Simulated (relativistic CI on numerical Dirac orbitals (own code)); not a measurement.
**One change at a time: Ds98+**

Base calculation: Dirac-Coulomb-Breit CI, separate exchange-only KLI orbitals for each configuration, a model potential for QED, unscaled Slater integrals.

Configuration list (outside the closed core [Ne]): 3s2, 3s 3p, 3p2, 3s 3d, 3d2, 3p 3d, 3p 4s, 3s 4s, 3d 4s, 3s 4p, 3s 4d, 3s 4f, 3s 5s, 3s 5p, 4s2, 3s 5d, 3s 5f, 3s 5g, 3s 6s, 3s 6p, 3s 6d. Levels of other configurations are missing.

The lowest level and the first level of each name with at least 55 % of one term (blank where a level has no safe partner in the second run):

| Level | Base (eV) | Shift (eV) |
| --- | --- | --- |
| 3s2 1S_0 | 0.00 | 0.00 |
| 3s 3p 3P°_0 | 266.18 | +18.01 |
| 3s 3p 3P°_1 | 294.75 | +18.03 |
| 3p2 3P_0 | 630.86 | +35.99 |
| 3s 3p 3P°_2 | 3023.91 | +18.92 |
| 3s 3p 1P°_1 | 3085.49 | +19.00 |
| 3p2 3P_1 | 3359.91 | +36.20 |
| 3s 3d 3D_1 | 3376.03 | +25.85 |
| 3p 3d 3F°_2 | 3657.34 | +43.15 |
| 3s 3d 3D_3 | 3885.29 | +23.92 |
| 3s 3d 1D_2 | 3913.80 | +24.02 |
| 3p2 3P_2 | 6128.50 | +38.13 |
| 3p2 1S_0 | 6162.30 | +38.16 |
| 3p 3d 3P°_0 | 6460.84 | +44.12 |
| 3d2 3F_2 | 6776.89 | +50.11 |
| 3d2 3P_0 | 6824.15 | +50.09 |
| 3p 3d 3F°_4 | 6934.75 | +43.16 |
| 3p 3d 3D°_3 | 6981.41 | +43.16 |
| 3p 3d 1P°_1 | 7003.48 | +43.16 |
| 3d2 3F_3 | 7280.31 | +49.15 |
| 3d2 1G_4 | 7303.08 | +49.15 |
| 3d2 3P_1 | 7310.77 | +49.15 |

At this charge energies of transitions that change n are usually good to better than 1 %, and those within a shell (Δn = 0) to a few per cent.

Q: One thing was changed in a second run, which moved the levels as shown. Which?
A. Breit term removed
B. P86 correlation estimate
C. QED terms removed
D. configuration mixing switched off

A: C. QED terms removed. QED shifts follow the density of s (and p1/2) electrons at the nucleus, so configurations move by their count of such electrons; where none moves, the smaller shifts of p3/2 electrons and of j = l + 1/2 against j = l − 1/2 set the pattern.

LS names give the leading component of a level, which can be under half, so a name can repeat, a term be missing and a line seem to break the LS rules.

Timing: of two timed runs behind this, the shorter needed 0.83 s of wall time and the longer 3.4 s, on one thread (processor not recorded).
